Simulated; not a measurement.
Molecule: CF₂ (charge 0, triplet). 
Coordinates optimised at B3LYP-D3(BJ)/def2-TZVP:
```xyz
3

F     -1.1297    -0.2200     0.0141
C     -0.0234     0.4961     0.0204
F      1.1453    -0.1107    -0.0277
```
Charge 0, spin multiplicity 3.

Property: vertical electron affinity (to the doublet state of charge -1; a negative value means that the extra electron is unbound and the number depends on the basis; each state is the SCF solution reached for its spin), in eV. Correlated levels leave the core frozen; radicals and triplets are spin-unrestricted; no spin-orbit term is included. Non-relativistic. Only the aug- sets hold the full diffuse shells that anions need, so the other rows hang on the basis. CBS(X,Y): correlation extrapolated as X^-3; Hartree-Fock from the larger set. [CCSD(T)-MP2]/basis is that difference in the basis named.

```csv
level,program,vertical electron affinity (eV)
BHLYP/def2-TZVPD,unnamed code,1.56
"RI-MP2/CBS(aug-cc-pVTZ,aug-cc-pVQZ)",unnamed code,1.69
SCS-MP2/aug-cc-pVDZ,unnamed code,1.42
CCSD/aug-cc-pVDZ,unnamed code,1.45
CCSD(T)/aug-cc-pVDZ,unnamed code,1.52
CCSD(T)/aug-cc-pVTZ,unnamed code,1.68
"RI-MP2/CBS(aug-cc-pVTZ,aug-cc-pVQZ)+[CCSD(T)-MP2]/aug-cc-pVTZ",unnamed code,1.80
```
